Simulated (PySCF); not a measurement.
In(H)2(F)(AsH3) (AsFH5In), SMILES [AsH3].[F][InH2] (of its parts, which are bonded in the computed structure), neutral, multiplicity 1. Geometry optimised at PBE-D3(BJ)/def2-SVP. The structure was generated by enumeration; whether it is a known compound was not checked. The def2 effective core potentials stand for the cores of In; spin–orbit coupling is left out.

Level of theory: PBE-D3(BJ)/def2-SVP in PySCF.

Harmonic wavenumbers (cm⁻¹): 99, 109, 142, 210, 308, 309, 398, 519, 534, 566, 880, 969, 975, 1747, 1765, 2136, 2218, 2234. Rotational constants (GHz): 7.032, 1.203, 1.061; symmetry number 1.

Question: Work out the zero-point energy and the ideal-gas rigid-rotor harmonic-oscillator thermochemistry at 298.15 K and 1 atm.

Answer: ZPE = ½ Σ hcν = ½ × 16119 cm⁻¹ = 96.41 kJ/mol. H − E(el) = 118.20 kJ/mol. Entropy in J/(mol K): translation 175.66, rotation 117.04, vibration 72.67, total 365.36. G − E(el) = 9.27 kJ/mol. Cp = 105.76 J/(mol K). Modes under 150 cm⁻¹ make the vibrational entropy uncertain.
